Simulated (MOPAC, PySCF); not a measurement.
[Zr(CH3)4], neutral singlet in the gas phase. 

Z-matrix (Å, degrees):
```
Zr
C 1 2.2230
H 2 1.1147 1 111.35
H 2 1.1148 3 107.60 1 -122.17
H 2 1.1148 3 107.60 4 -115.67
C 1 2.2231 2 109.44 3 -120.16
H 6 1.1148 1 111.32 2 -119.93
H 6 1.1148 7 107.60 1 -122.15
H 6 1.1148 7 107.60 8 -115.68
C 1 2.2231 2 109.46 3 119.84
H 10 1.1148 1 111.32 2 119.84
H 10 1.1148 11 107.60 1 122.20
H 10 1.1148 11 107.59 12 115.67
C 1 2.2231 2 109.48 3 -0.16
H 14 1.1148 1 111.31 2 -120.07
H 14 1.1148 15 107.59 1 122.18
H 14 1.1148 15 107.59 16 115.67
```
Charge 0, multiplicity 1.

All levels are single points at this geometry (BP86-D3(BJ)/def2-SVP); Pople sets use spherical d functions. Orbital energies aren't observables, and empty levels follow the basis.

BP86/6-31G* (LANL2DZ on Zr) in PySCF gives dipole (D) = 0.00.

**Question.** Estimate the dipole (D) from each of these levels: B3LYP-D3(BJ)/def2-TZVP in PySCF; TPSSh-D3(BJ)/def2-TZVP in PySCF; B3LYP/6-311+G** (LANL2DZ on Zr) in PySCF; B3LYP/6-31G* (LANL2DZ on Zr) in PySCF; B3LYP/LANL2DZ in PySCF; M06-2X/6-31G* (LANL2DZ on Zr) in PySCF; PM6 in MOPAC; PM7 in MOPAC.

**Answer.** 
```json
[
 {"level": "B3LYP-D3(BJ)/def2-TZVP in PySCF", "dipole (D)": "0.00"},
 {"level": "TPSSh-D3(BJ)/def2-TZVP in PySCF", "dipole (D)": "0.00"},
 {"level": "B3LYP/6-311+G** (LANL2DZ on Zr) in PySCF", "dipole (D)": "0.00"},
 {"level": "B3LYP/6-31G* (LANL2DZ on Zr) in PySCF", "dipole (D)": "0.00"},
 {"level": "B3LYP/LANL2DZ in PySCF", "dipole (D)": "0.00"},
 {"level": "M06-2X/6-31G* (LANL2DZ on Zr) in PySCF", "dipole (D)": "0.00"},
 {"level": "PM6 in MOPAC", "dipole (D)": "0.00"},
 {"level": "PM7 in MOPAC", "dipole (D)": "0.00"}
]
```
